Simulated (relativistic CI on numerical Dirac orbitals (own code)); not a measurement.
# Slater and spin-orbit integrals, Bk L

Computed by Dirac-Coulomb-Breit CI, separate exchange-only KLI orbitals for each configuration, a model potential for QED, unscaled Slater integrals (own radial code, finite nucleus).

Slater integrals F^k, G^k are unscaled and averaged over j, outside the closed core [Ar] 3d10; ζ comes from projecting the Hamiltonian with its Breit term on Σ l·s of the shell.

- 4s2 4p6 4d10 4f2: F^2(4f,4f) = 386840, F^4(4f,4f) = 254060, F^6(4f,4f) = 186440, ζ(4f) = 46945 cm⁻¹; <r>(4f) = 0.2759, <r^2>(4f) = 0.08627 (bohr units).
- 4s2 4p6 4d9 4f3: ζ(4d) = 223020, F^2(4f,4f) = 386280, F^4(4f,4f) = 253670, F^6(4f,4f) = 186150, F^2(4d,4f) = 337490, F^4(4d,4f) = 218860, G^1(4d,4f) = 335920, G^3(4d,4f) = 234630, G^5(4d,4f) = 173290, ζ(4f) = 46637 cm⁻¹; <r>(4d) = 0.2985, <r^2>(4d) = 0.1021, <r>(4f) = 0.2762, <r^2>(4f) = 0.08649 (bohr units).
- 4s2 4p5 4d10 4f3: ζ(4p) = 1.9515e+06, F^2(4f,4f) = 386250, F^4(4f,4f) = 253650, F^6(4f,4f) = 186130, F^2(4p,4f) = 343640, G^2(4p,4f) = 268090, G^4(4p,4f) = 197790, ζ(4f) = 46508 cm⁻¹; <r>(4p) = 0.295, <r^2>(4p) = 0.09898, <r>(4f) = 0.2762, <r^2>(4f) = 0.08651 (bohr units).

Averages of the first 10 configurations, taken without configuration mixing, which lowers the lowest level and can move excited configurations by several eV; other configurations of the list can lie among them:

```
     Configuration  Parity  States  Average energy above the lowest level (eV)
  4s2 4p6 4d10 4f2    even      91                                        27.9
   4s2 4p6 4d9 4f3     odd    3640                                       396.7
  4s2 4p5 4d10 4f3    even    2184                                       847.7
4s2 4p6 4d10 4f 5s     odd      28                                       530.9
4s2 4p6 4d10 4f 5p    even      84                                       711.3
   4s 4p6 4d10 4f3     odd     728                                      1274.5
  4s2 4p6 4d10 5s2    even       1                                      1051.3
4s2 4p6 4d9 4f2 5s    even    1820                                       895.4
4s2 4p6 4d10 4f 5d     odd     140                                       904.3
4s2 4p6 4d10 5s 5p     odd      12                                      1227.4
```

Run time: the calculation behind this took 1.1 s (wall time) on one thread (processor not recorded).
